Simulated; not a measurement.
Reactions of `COc1cccc(C(=O)O)c1`.

Gas-phase electronic energies from the program, PBE0-D4/def2-TZVP geometries. CCSD(T)/CBS adds triple-zeta CCSD(T) − MP2 to the extrapolated MP2 energy (def2 sets, frozen cores). This one scheme is used for every species, atoms too. No spin–orbit coupling; open shells (•) take unrestricted orbitals. Spin–orbit coupling would lower the free atoms: a little for C, O. Bonds to Br are less sure, by a few kJ/mol each and by 10 to 20 or more in all where they break to atoms, as the def2 sets lack core-valence functions. Scalar relativity is left out up to krypton. Each species was taken in one conformer, which may not be the lowest.

| reaction | CCSD/CBS(def2) (kcal/mol) | CCSD(T)/CBS(def2) (kcal/mol) |
| --- | --- | --- |
| `COc1cccc(C(=O)O)c1` → `COc1ccc(C(=O)O)cc1` | -1.2 | -1.1 |
| `COc1cccc(C(=O)O)c1` → 8 C• + 8 H• + 3 O• | 2092.5 | 2137.8 |
| `COc1cccc(C(=O)O)c1` + HBr → `O=C(O)c1cccc(Br)c1` + CH₃OH | 1.2 | 1.1 |
| `COc1cccc(C(=O)O)c1` + ethane → `CCc1cccc(C(=O)O)c1` + CH₃OH | -5.3 | -5.0 |

Largest T1 diagnostic: 0.014, for `COc1ccc(C(=O)O)cc1`.

Wall times of runs on species here: PBE0-D4/def2-TZVP vibrational analysis (4 runs), 3.5 s to 5.2 min each. They ran on 2 to 5 threads of AMD EPYC 7R13 (where recorded), plus one NVIDIA H100 GPU for one of the runs. Some shared hosts and GPUs; development build.
